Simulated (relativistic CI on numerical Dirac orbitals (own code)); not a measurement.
What each ingredient does to the levels of No54+

Base calculation: Dirac-Coulomb-Breit CI, separate exchange-only KLI orbitals for each configuration, a model potential for QED, unscaled Slater integrals.

Configurations in the expansion (outside the closed core [Ar] 3d10): 4s2 4p6 4d10 4f2, 4s2 4p6 4d9 4f3, 4s2 4p5 4d10 4f3, 4s2 4p6 4d10 4f 5s, 4s2 4p6 4d10 4f 5p, 4s 4p6 4d10 4f3, 4s2 4p6 4d10 5s2, 4s2 4p6 4d9 4f2 5s, 4s2 4p6 4d10 4f 5d, 4s2 4p6 4d10 5s 5p, 4s2 4p6 4d9 4f2 5p, 4s2 4p6 4d10 4f 5f, 4s2 4p6 4d10 4f 5g, 4s2 4p6 4d10 5p 5d, 4s2 4p6 4d10 4f 6s, 4s2 4p5 4d10 4f2 5s, 4s2 4p6 4d10 4f 6p, 4s2 4p6 4d10 4f 6f, 4s 4p6 4d10 4f2 5s, 4s2 4p6 4d10 4f 7p, 4s2 4p6 4d10 4f 7f, 4s2 4p6 4d10 5p2, 4s2 4p6 4d9 5s 5p2, 4s2 4p6 4d10 5s 5d, 4s2 4p6 4d9 5s2 5d, 4p6 4d10 4f4, 4p6 4d9 4f5, 4p5 4d10 4f5, 4p6 4d9 4f4 5s, 4s2 4p6 4d10 5d2, 4s2 4p6 4d9 5s 5d2. Double excitations out of closed p, d and f shells are left out; levels of such configurations are missing from the list, as are those of other unlisted configurations, and high levels can miss mixing partners. These lack a partner that the ground configuration has and come out too high: 4s2 4p6 4d9 4f2 5p, 4s2 4p5 4d10 4f2 5s.

Variants: (1) P86 correlation estimate; (2) configuration mixing switched off; (3) QED terms removed. Shifts of the energy above 4s2 4p6 4d10 4f2 3H_4, in cm⁻¹, for the lowest level and the first level of each name with at least 55 % of one term (blank where a level changes its place among those of its configuration and J or its character, or is not in the variant):

```tsv
Level	Base	Δ(1)	Δ(2)	Δ(3)
4s2 4p6 4d10 4f2 3H_4	0	0	0	0
4s2 4p6 4d10 4f2 3F_2	45296	+1	+1953	-11
4s2 4p6 4d10 4f2 3P_0	165718	+3	+3766	-35
4s2 4p6 4d10 4f2 3H_5	213380	0	-31	-725
4s2 4p6 4d10 4f2 3F_3	239720	0	+1145	-724
4s2 4p6 4d10 4f2 1I_6	293088	+1	+1412	-764
4s2 4p6 4d10 4f2 3P_1	332174	+2	+4053	-722
4s2 4p6 4d10 4f2 3H_6	457204	0	+654	-1413
4s2 4p6 4d10 4f2 3F_4	461160	0	+507	-1452
4s2 4p6 4d10 4f2 1S_0	653201	+2	+2728	-1413
4s2 4p6 4d9 4f3 5G°_2	2766668	+1517	-1808	+1297
4s2 4p6 4d9 4f3 5D°_0	2875265	+1516	-2230	+1259
```

At this charge energies of transitions that change n are usually good to better than 1 %, and those within a shell (Δn = 0) to a few per cent.

Ionisation energy from the two ground configurations alone: base 3113.09 eV; P86 correlation estimate 3115.32 eV. The NIST ASD value (theoretical) is 3050 eV. The gap of more than 2 % comes from missing correlation, or from a tabulated value that is itself an estimate.

LS names give the leading component of a level, which can be under half, so a name can repeat, a term be missing and a line seem to break the LS rules.

Time and hardware: 4 timed runs behind this took 5.3 to 6.9 s of wall time each, on one thread of Intel Xeon 6975P-C (Granite Rapids). The hosts were shared with other jobs, which can slow a run.
